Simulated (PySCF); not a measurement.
The same groups moved round the core (pyridine hydroxy+boryl). Gas-phase values, no solvent. One relaxed conformer stands for each flexible species; it need not be the lowest. Strings in code marks are SMILES.

Computed with TPSSh-D3(BJ)/def2-TZVP // B3LYP-D3(BJ)/def2-SVP in PySCF. Excitations are Tamm–Dancoff values on a coarser integration grid. The basis has no diffuse functions, so Rydberg states are missing or too high.

```
species           S1 oscillator strength  LUMO (eV)  HOMO–LUMO gap (eV)  S1–T1 gap (TDA) (eV)  brightest of the four lowest singlets (TDA) (eV)
----------------  ----------------------  ---------  ------------------  --------------------  ------------------------------------------------
`Oc1cc(B)ncc1`                       [?]      -2.66                3.89                  0.36                                               [?]
`c1(ccc(nc1)B)O`                   0.001      -2.40                 [?]                  0.49                                              4.83
`Bc1cccc(O)n1`                     0.001      -2.72                3.86                   [?]                                              4.11
`c1cnc(O)c(c1)B`                     [?]      -2.55                 [?]                  0.97                                               [?]
`Bc1cnccc1O`                       0.000      -2.50                4.23                  0.12                                              5.31
`Bc1ncccc1O`                       0.001      -2.55                3.91                  0.46                                              4.15
```

Problem. Complete the blanks.

Solution. 
- `Oc1cc(B)ncc1`, S1 oscillator strength: 0.001
- `Oc1cc(B)ncc1`, brightest of the four lowest singlets (TDA) (eV): 5.06
- `c1(ccc(nc1)B)O`, HOMO–LUMO gap (eV): 4.18
- `Bc1cccc(O)n1`, S1–T1 gap (TDA) (eV): 0.80
- `c1cnc(O)c(c1)B`, S1 oscillator strength: 0.000
- `c1cnc(O)c(c1)B`, HOMO–LUMO gap (eV): 4.06
- `c1cnc(O)c(c1)B`, brightest of the four lowest singlets (TDA) (eV): 4.20
